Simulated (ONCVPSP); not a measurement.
## Building the ONCV potential for Sc (PBEsol, non-relativistic).

ONCVPSP 4.0.1 was run on this input:

```
# ATOM AND REFERENCE CONFIGURATION
# atsym  z   nc   nv     iexc    psfile
  Sc 21.00    5    1  -116133      upf
#
#   n    l    f
    1    0    2.00
    2    0    2.00
    2    1    6.00
    3    0    2.00
    3    1    6.00
    3    2    1.00
#
# PSEUDOPOTENTIAL AND OPTIMIZATION
# lmax
    3
#
#   l,   rc,      ep,       ncon, nbas, qcut
    0    1.65    0.44    4    8    4.60
    1    1.90    0.32    4    7    4.90
    2    1.65    0.00    4    8   10.00
    3    1.70    0.18    5    9    7.50
#
# LOCAL POTENTIAL
# lloc, lpopt,  rc(5),   dvloc0
    2    5    1.65    0.00
#
# VANDERBILT-KLEINMAN-BYLANDER PROJECTORs
# l, nproj, debl
    0    1    3.90
    1    2    1.80
    2    0    2.20
    3    2    2.70
#
# MODEL CORE CHARGE
# icmod, fcfact, rcfact
    3    1.75    1.30
#
# LOG DERIVATIVE ANALYSIS
# epsh1, epsh2, depsh
   -2.00    5.00    0.02
#
# OUTPUT GRID
# rlmax, drl
    6.00    0.01
#
# TEST CONFIGURATIONS
# ncnf
    4
# nvcnf
#   n    l    f
    2
    3    2    1.00
    4    0    2.00
#
    2
    3    2    1.00
    4    0    1.00
#
    2
    3    2    1.00
    4    0    1.50
#
    3
    3    2    1.00
    4    0    1.00
    4    1    1.00
#
```

Command:

```bash
oncvpspnr.x < Sc.dat > Sc.out
```

The program printed (shortened: citation, most of the input echo, consistency checks and plot data are left out):

```
ONCVPSP  (Optimized Norm-Conservinng Vanderbilt PSeudopotential)
scalar-relativistic version 4.0.1

#   n    l    f        energy (Ha)
    1    0    2.00    -1.6099226E+02
    2    0    2.00    -1.7796550E+01
    2    1    6.00    -1.4802909E+01
    3    0    2.00    -2.5562265E+00
    3    1    6.00    -1.7929165E+00
    3    2    1.00    -6.6027610E-01

Reference configufation results
  iterations    19
  all-electron total energy (Ha)   -7.58769511D+02

Begin loop to  construct optimized pseudo wave functions
and semi-local pseudopoentials for all angular momenta

   Wellstate for l =  0  n =  5
     eigenvalue =   0.4400
     asymptotic potential =   0.9400
     half-point radius =  3.6882

Calculating optimized projector #   1

 for l=   0

    Fraction of norm inside rc  0.060070
    Optimizing pswf for qcut=   4.60 a_B^-1,  ecut=  10.58 Ha

optimize: ERROR ps0norm > uunorm, code will stop
```

oncvpspnr.x prints “scalar-relativistic version” in its banner although the run is non-relativistic.

The run stopped because the continuity conditions at rc already need more norm inside rc than the all-electron wave has, so norm conservation cannot be met.

The run took about 0.28 s on one core of a shared server CPU.
